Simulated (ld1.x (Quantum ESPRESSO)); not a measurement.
## Plane-wave convergence, RRKJ potential for Mn (Z = 25)

| Property | Result |
| --- | --- |
| Element | manganese |
| Generator | ld1.x (Quantum ESPRESSO) 7.5 |
| Type | norm-conserving RRKJ (Kleinman–Bylander form) |
| Functional | PBEsol |
| Relativity | scalar-relativistic |
| Frozen core | [Ne] |
| Valence charge | 15 |
| Reference configuration | 3s2 3p6 3d5 4s1 4p1 |
| Partial waves | 3p (bound): rc 1.50 bohr; 3d (bound): rc 1.95 bohr; 3s (bound): rc 1.40 bohr |
| Local potential | the s channel |
| Core correction | full core density, not smoothed (it rises at the typed radius of 1.20 bohr, so ld1.x skipped the fit) |

Occupied shells without a wave of their own: 4p, 4s. They enter only through the test configuration that unscreens the potential, and ld1.x also counts them in the model core charge.

The pseudo-atom Hamiltonian at the reference potential is diagonalised in spherical Bessel functions j_l(qr) that vanish at 20 bohr, with q² up to the cutoff. All-electron valence levels (Ry): 3p -4.1238, 4p -0.1556, 3d -0.6136, 3s -6.4139, 4s -0.4486.

**Question.** How do the lowest levels (Ry) of each channel move with the cutoff, and are there ghosts?

**Answer.**

| cutoff (Ry) | p #1 | p #2 | p #3 | d #1 | s #1 | s #2 | s #3 | f #1 | Σ f·Δε (mRy) |
| --- | --- | --- | --- | --- | --- | --- | --- | --- | --- |
| 8 | -1.8512 | -0.0618 | 0.0485 | 0.0277 | -5.9684 | -0.3938 | -0.0155 | 0.0932 | 17956.0 |
| 12 | -2.6308 | -0.0892 | 0.0386 | 0.0236 | -6.3065 | -0.4620 | -0.0231 | 0.0932 | 12485.9 |
| 18 | -3.3954 | -0.1188 | 0.0310 | -0.0147 | -6.3779 | -0.5036 | -0.0278 | 0.0932 | 7492.8 |
| 21 | -3.6128 | -0.1288 | 0.0289 | -0.0947 | -6.3784 | -0.5098 | -0.0285 | 0.0932 | 5771.3 |
| 30 | -3.9931 | -0.1511 | 0.0247 | -0.4287 | -6.3871 | -0.5136 | -0.0290 | 0.0932 | 1775.8 |
| 40 | -4.0979 | -0.1601 | 0.0231 | -0.6023 | -6.4064 | -0.5139 | -0.0290 | 0.0932 | 231.2 |
| 50 | -4.1213 | -0.1629 | 0.0227 | -0.6130 | -6.4122 | -0.5147 | -0.0291 | 0.0932 | 22.6 |
| 60 | -4.1236 | -0.1632 | 0.0226 | -0.6131 | -6.4127 | -0.5151 | -0.0291 | 0.0932 | 5.9 |
| 70 | -4.1238 | -0.1633 | 0.0226 | -0.6135 | -6.4128 | -0.5153 | -0.0292 | 0.0932 | 3.0 |
| 90 | -4.1238 | -0.1633 | 0.0226 | -0.6135 | -6.4136 | -0.5153 | -0.0292 | 0.0932 | 1.0 |
| 110 | -4.1238 | -0.1633 | 0.0226 | -0.6136 | -6.4138 | -0.5153 | -0.0292 | 0.0932 | 0.2 |
| 400 | -4.1238 | -0.1633 | 0.0226 | -0.6136 | -6.4139 | -0.5154 | -0.0292 | 0.0932 | 0.0 |

Result: no extra level below or beside the all-electron valence levels (p, d, s, f tested); 10 mRy is reached at 60 Ry and 1 mRy at 90 Ry.

The potential misses its own reference levels by up to 0.9 eV. ld1.x takes every shell without a wave as core, so the model core holds the 4p, 4s electrons as well and exchange and correlation see them twice. This cancels in the reference configuration, but the file is broken for other ones, and its errors say nothing about a proper core correction. Its largest configuration-test error is -3462 meV.

The calculation behind this took 2 s (wall time) on one thread (processor not recorded).
